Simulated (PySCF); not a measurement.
## Electron correlation in Po²⁺ (polonium, charge +2)

[Xe] 4f14 5d10 6s2 6p2, high-spin 3P determinant. All numbers are calculated (PySCF 2.14, a scalar-relativistic core potential, in cc-pVDZ-PP with ECP60MDF (4s3p2d, 23 functions)). Frozen: 5s2 5p6 5d10; 4 electrons correlated.

MP2 pair energies summed by pair of shells (mhartree):

```
 pair  energy  share (%)
6s-6p  -17.16       61.1
6s-6s   -8.10       28.8
6p-6p   -2.84       10.1
```

Total MP2 correlation energy: -28.09 mhartree.

Same-spin part -4.98 and opposite-spin part -23.11 mhartree; SCS-MP2 scales them by 1/3 and 6/5 to -29.39 mhartree.

| level | correlation energy (mhartree) |
| --- | --- |
| CCSD | -37.98 |
| (T) | -0.25 |
| CCSD(T) | -38.23 |

Diagnostics: T1 = 0.0050, D1 = 0.0116, largest double amplitude 0.072.

Spin-orbit coupling is strong in this species (close to jj coupling), so the high-spin LS determinant is a model state, not a physical level.

Cost of the coupled-cluster step: 0.09 s of wall time on 1 thread of Neoverse-V1 (shared host), for 4 correlated electrons.

Spin-orbit coupling is strong in this species, so the high-spin LS determinant is a model state.
